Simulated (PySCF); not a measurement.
C₃H₆BN₃, SMILES C#C/C=N/B(N)N.

The structure is a stationary point at B3LYP-D3(BJ)/def2-SVP. The structure was generated by enumeration; whether it is a known compound was not checked. Other conformers were not sampled.

Two levels are set side by side: TDDFT-PBE/def2-SVPD (PySCF) and TDDFT-LC-ωPBE/def2-SVPD (PySCF). Vertical, same geometry. The lowest singlet is HOMO→LUMO 82 %, HOMO−1→LUMO 18 % with PBE and HOMO−1→LUMO 48 %, HOMO→LUMO 43 % with the other functional; states are paired by order. Differences are taken from unrounded values.

```csv
quantity,TDDFT-LC-ωPBE
lowest singlet excitation (eV),4.13
lowest triplet excitation (TDA) (eV),3.41
first bright state (f over 0.05) (eV),5.97
its oscillator strength,0.23
```

**Question.** What does TDDFT-PBE give, and how far is it from TDDFT-LC-ωPBE? (Estimate from the structure and the level; the computed values follow.)

**Answer.** 
| quantity | TDDFT-PBE | TDDFT-PBE minus TDDFT-LC-ωPBE |
|---|---|---|
| lowest singlet excitation (eV) | 3.33 | -0.80 |
| lowest triplet excitation (TDA) (eV) | 2.94 | -0.47 |
| first bright state (f over 0.05) (eV) | 5.20 | -0.77 |
| its oscillator strength | 0.10 | -0.13 |

A lower first singlet is the usual sign of a functional without exact exchange. Differences between two approximate levels are no errors against the true value.

Rough cost on one machine, each run with all the roots and properties that it gave: TDDFT-LC-ωPBE against TDDFT-PBE about 6 times.
